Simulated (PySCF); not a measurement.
# How methods differ on the ionisation energy of Th⁶⁴⁺

Th⁶⁴⁺ [Ar] 3d8 (3F) → Th⁶⁵⁺ [Ar] 3d7 (4F), as a difference of total energies. All numbers are calculated (PySCF 2.14, the spin-free X2C one-electron Hamiltonian (Gaussian nucleus), in an uncontracted even-tempered set (17 s from 19 bohr⁻², ratio 2.5; 13 p from 25 bohr⁻², ratio 2.5; 7 d from 25 bohr⁻², ratio 2.5; 4 f from 97 bohr⁻², ratio 2.7; 3 g from 150 bohr⁻², ratio 2.7)). Correlated levels: outer shells: [Ne] frozen; virtual orbitals above 40 to 60 times the deepest correlated orbital energy dropped. The calculations carry no spin-orbit coupling.

| method | ionisation energy (eV) |
| --- | --- |
| UHF | 7370.8 |
| PBE | 7369.9 |
| PBE0 | 7370.7 |
| r2SCAN | 7372.7 |
| B3LYP | 7370.8 |
| B2PLYP | 7371.3 |
| SCS-MP2 (outer shells) | 7372.2 |

Question: Estimate what LDA gives.

Answer: 7369.5 eV, closest to PBE among the rows shown.

Question: Estimate what MP2 (outer shells) gives.

Answer: 7372.2 eV, closest to SCS-MP2 (outer shells) among the rows shown.

Spin-orbit coupling is strong in these open shells (close to jj coupling). The scalar numbers leave it out and a first-order estimate fails, so it can dominate the gap to the real levels.

Breit and QED terms and the two-electron picture change are absent.

For comparison: 7299 ± 24 eV (theoretical estimate listed by NIST; NIST Atomic Spectra Database, ionization energies).
